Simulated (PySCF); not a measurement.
## The 26-electron isoelectronic series, spin-free X2C

Calculated with PySCF 2.14 from differences of total energies of unrestricted determinants, without spin-orbit coupling. Each ion has its own even-tempered basis scaled to its charge (17s13p7d4f3g for the first); frozen: [Ne]. Ionisation energies in eV.

| ion | configuration | UHF | LDA | PBE | PBE0 | r2SCAN | MP2 (outer shells) | NIST (with spin-orbit, Breit and QED) |
| --- | --- | --- | --- | --- | --- | --- | --- | --- |
| Pb(56+) | [Ar] 3d8 (3F) | 5749.1 | 5748.4 | 5748.6 | 5749.3 | 5751.0 | 5750.6 | 5703 ± 5 (t) |
| Bi(57+) | [Ar] 3d8 (3F) | 5940.6 | 5940.0 | 5940.2 | 5940.9 | 5942.6 | 5942.1 | 5892 ± 6 (t) |
| Po(58+) | [Ar] 3d8 (3F) | 6135.3 | 6134.6 | 6134.8 | 6135.5 | 6137.3 | 6136.8 | 6084 ± 6 (t) |
| At(59+) | [Ar] 3d8 (3F) | 6333.3 | 6332.4 | 6332.7 | 6333.4 | 6335.2 | 6334.8 | 6279 ± 7 (t) |
| Rn(60+) | [Ar] 3d8 (3F) | 6534.3 | 6533.4 | 6533.7 | 6534.4 | 6536.3 | 6535.8 | 6476 ± 10 (t) |
| Ra(62+) | [Ar] 3d8 (3F) | 6946.1 | 6945.1 | 6945.4 | 6946.2 | 6948.0 | 6947.6 | 6881 ± 15 (t) |
| Th(64+) | [Ar] 3d8 (3F) | 7370.8 | 7369.5 | 7369.9 | 7370.7 | 7372.7 | 7372.2 | 7299 ± 24 (t) |
| Pa(65+) | [Ar] 3d8 (3F) | 7587.9 | 7586.6 | 7586.9 | 7587.8 | 7589.8 | 7589.4 | 7510 ± 30 (t) |
| U(66+) | [Ar] 3d8 (3F) | 7808.2 | 7806.9 | 7807.3 | 7808.1 | 7810.1 | 7809.7 | 7730 ± 40 (t) |

Task: Interpolate the row of Ac(63+).

Result: configuration [Ar] 3d8 (3F); UHF 7156.9; LDA 7155.7; PBE 7156.1; PBE0 7156.9; r2SCAN 7158.8; MP2 (outer shells) 7158.4; NIST (with spin-orbit, Breit and QED) 7088 ± 19 (t).

Each ion has its own basis, so a series isn't perfectly smooth.

NIST values marked (s) are semi-empirical, (t) theoretical. Open shells are high-spin determinants of the terms that Hund's rules give; for the heavier ions, far from LS coupling, these are not the ground levels.

Spin-orbit coupling of the open shells is absent from the calculated values and included in NIST's; it grows fast with Z.
